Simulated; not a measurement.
Reactions of `N[SiH](S)Cl`.

Gas-phase electronic energies from the program, PBE0-D4/def2-TZVP geometries. CBS: MP2 limit from def2 TZ/QZ plus the TZ coupled-cluster correction, frozen cores. This one scheme is used for every species, atoms too. Functionals use def2-TZVPP. No spin–orbit coupling; open shells (•) take unrestricted orbitals. Spin–orbit coupling would lower the free atoms: a little for Cl, S, Si. Elements past krypton have def2 core potentials. For Ge, Sn outer-core shells are correlated without core-valence functions, so the limit isn't a true one: a few kJ/mol of doubt a bond, and 10 to 20 or more in all where bonds break to atoms. Scalar relativity is left out up to krypton. One conformer a species, not always the lowest.

```
                                                                       reaction  ωB97M-V (eV)  CCSD(T)/CBS(def2) (eV)
                        `N[SiH](S)Cl` + `C[SiH2]N` → `N[SiH2]C[SiH](N)Cl` + H₂S          0.36                    0.39
`N[SiH](S)Cl` + `[F][GeH2][CH2][GeH3]` → `N[SiH](Cl)[GeH2][F]` + `S[CH2][GeH3]`          1.22                    1.24
                                       `N[SiH](S)Cl` + H–F → `N[SiH](F)S` + HCl         -0.49                   -0.46
                                  `N[SiH](S)Cl` + CH₃NH₂ → `CN[SiH](S)Cl` + NH₃         -0.05                   -0.07
                                     `N[SiH](S)Cl` + HCl → `N[SiH](Cl)Cl` + H₂S         -0.40                   -0.37
                       `N[SiH](S)Cl` + `CNB(S)C=O` → `N[Si](S)(Cl)C=O` + `CNBS`          0.26                    0.28
  `N[SiH](S)Cl` + `O[SiH2][SiH2][SnH3]` → `O[SiH2][SiH](S)Cl` + `N[SiH2][SnH3]`          0.37                    0.39
                                     `N[SiH](S)Cl` → Cl• + 4 H• + N• + S• + Si•         27.26                   27.09
```

Largest T1 diagnostic: 0.015, for `CNB(S)C=O`.

Wall-clock times of runs on species here (2 to 15 atoms): PBE0-D4/def2-TZVPP single point (20 runs), 0.15 to 7.5 s each on 2 to 4 threads, plus one NVIDIA H100 GPU for one of the runs; PBE0-D4/def2-TZVP vibrational analysis (13 runs), 1.2 s to 3.2 min each on 2 to 4 threads. They ran on various AMD EPYC, Arm Neoverse and Intel Xeon processors (where recorded). Some hosts and some GPUs were shared with other jobs. The program was a development build.
